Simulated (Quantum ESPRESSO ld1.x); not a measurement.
The aim is the astatine ion At2+ in [Hg] 6p3. What will ld1.x (Quantum ESPRESSO 7.5) do with this input?

```
 &input
    zed=85.0,
    iswitch=1,
    rel=1,
    dft='PZ',
    config='[Hg] 6p3',
    rmax=5000.0,
    prefix='ld1',
    max_out_wfc=37,
    file_charge='ld1.rho',
 /
```

Answer. Harmless. The energy moves by less than 1e-5 hartree against the default mesh (-22854.878 hartree).

Output (excerpt):

```
     Program LD1 v.7.5 starts

     --------------------------- All-electron run ----------------------------

     scalar relativistic calculation

     atomic number is 85.00
     dft =PZ   lsd =0 sic =0 latt =0  beta=0.20 tr2=1.0E-14
     Exchange-correlation= PZ
                           (   1   1   0   0   0   0   0)
     mesh =2621 r(mesh) =5000.77782 a.u. xmin = -8.00 dx = 0.00800
     1 Ry =  13.60569312 eV, c = 137.03599908

     n l     nl                  e(Ry)          e(Ha)          e(eV)
     1 0     1S 1( 2.00)     -7047.8163     -3523.9081    -95890.4257
     2 0     2S 1( 2.00)     -1278.9502      -639.4751    -17401.0041
     2 1     2P 1( 6.00)     -1088.0234      -544.0117    -14803.3122
     3 0     3S 1( 2.00)      -313.0968      -156.5484     -4259.8985
     3 1     3P 1( 6.00)      -258.9565      -129.4782     -3523.2824
     4 0     4S 1( 2.00)       -74.7679       -37.3839     -1017.2687
     4 1     4P 1( 6.00)       -57.0393       -28.5196      -776.0590
     3 2     3D 1(10.00)      -206.2738      -103.1369     -2806.4979
     5 0     5S 1( 2.00)       -15.1369        -7.5685      -205.9483
     5 1     5P 1( 6.00)       -10.0026        -5.0013      -136.0920
     4 2     4D 1(10.00)       -37.3243       -18.6622      -507.8235
     6 0     6S 1( 2.00)        -2.7635        -1.3817       -37.5992
     5 2     5D 1(10.00)        -4.3214        -2.1607       -58.7961
     4 3     4F 1(14.00)       -15.7398        -7.8699      -214.1514
     6 1     6P 1( 3.00)        -1.7172        -0.8586       -23.3640

     final scf error:  7.5E-15 reached in  24 iterations

     Etot =  -45709.755293 Ry,  -22854.877646 Ha, -621912.903242 eV

     Ekin =   52243.802035 Ry,   26121.901018 Ha,  710813.138073 eV
     Encl = -114473.548280 Ry,  -57236.774140 Ha,-1557491.968596 eV
     Eh   =   17317.242349 Ry,    8658.621175 Ha,  235613.085143 eV
     Exc  =    -797.251398 Ry,    -398.625699 Ha,  -10847.157861 eV
```

Run on one thread of a shared host, so times are rough (Intel(R) Xeon(R) Processor @ 2.60GHz): 0.52 s of CPU time, 1.1 s wall, 24 iterations on 2621 mesh points.
